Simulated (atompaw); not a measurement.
## Reading a pseudo-wave (protactinium (Pa))

Columns: radius, all-electron u(r) and pseudo u(r) of the 7s shell (level -4.19 eV) of protactinium in the configuration [Xe] 4f14 5d10 5f2 6s2 6p6 6d1 7s2 7p0; PBEsol, scalar-relativistic, PAW (atompaw) scheme, atompaw 4.2.0.5.

```json
{"r (bohr)": "0.115", "all-electron": "0.0874", "pseudo": "-0.0826"}
{"r (bohr)": "0.231", "all-electron": "-0.1147", "pseudo": "-0.1623"}
{"r (bohr)": "0.346", "all-electron": "-0.0275", "pseudo": "-0.2346"}
{"r (bohr)": "0.462", "all-electron": "0.1389", "pseudo": "-0.2976"}
{"r (bohr)": "0.577", "all-electron": "0.1723", "pseudo": "-0.3475"}
{"r (bohr)": "0.692", "all-electron": "0.0901", "pseudo": "-0.3827"}
{"r (bohr)": "0.808", "all-electron": "-0.0376", "pseudo": "-0.4019"}
{"r (bohr)": "0.923", "all-electron": "-0.1542", "pseudo": "-0.4040"}
{"r (bohr)": "1.038", "all-electron": "-0.2347", "pseudo": "-0.3894"}
{"r (bohr)": "1.154", "all-electron": "-0.2727", "pseudo": "-0.3586"}
{"r (bohr)": "1.269", "all-electron": "-0.2716", "pseudo": "-0.3139"}
{"r (bohr)": "1.385", "all-electron": "-0.2394", "pseudo": "-0.2569"}
{"r (bohr)": "1.500", "all-electron": "-0.1856", "pseudo": "-0.1909"}
{"r (bohr)": "1.615", "all-electron": "-0.1179", "pseudo": "-0.1186"}
{"r (bohr)": "1.731", "all-electron": "-0.0422", "pseudo": "-0.0418"}
{"r (bohr)": "1.846", "all-electron": "0.0351", "pseudo": "0.0354"}
{"r (bohr)": "1.962", "all-electron": "0.1117", "pseudo": "0.1117"}
{"r (bohr)": "2.077", "all-electron": "0.1836", "pseudo": "0.1836"}
{"r (bohr)": "2.192", "all-electron": "0.2500", "pseudo": "0.2500"}
{"r (bohr)": "2.308", "all-electron": "0.3104", "pseudo": "0.3104"}
{"r (bohr)": "2.423", "all-electron": "0.3633", "pseudo": "0.3633"}
{"r (bohr)": "2.538", "all-electron": "0.4092", "pseudo": "0.4092"}
{"r (bohr)": "2.654", "all-electron": "0.4487", "pseudo": "0.4487"}
{"r (bohr)": "2.769", "all-electron": "0.4814", "pseudo": "0.4814"}
{"r (bohr)": "2.885", "all-electron": "0.5083", "pseudo": "0.5083"}
{"r (bohr)": "3.000", "all-electron": "0.5295", "pseudo": "0.5295"}
```

Task: How many radial nodes do the two functions have?

Result: The all-electron 7s function has n − l − 1 = 6 (the table is too coarse to show those close to the nucleus); the pseudo-wave has 1, since 1 lower shell of the same l stays in the valence.

Task: At about which radius was the pseudo-wave matched?

Result: 2.10 bohr. The columns agree to 0.0005 from 1.73 bohr on; several derivatives are matched, so the curves merge somewhat inside the radius.

Task: Is the pseudo-wave norm-conserving?

Result: No, it belongs to a PAW set: the norm inside the radius is not constrained, and the difference is carried by the augmentation charge.

Cost: the atompaw run behind this took 7.4 s (wall time) on one thread (processor not recorded).
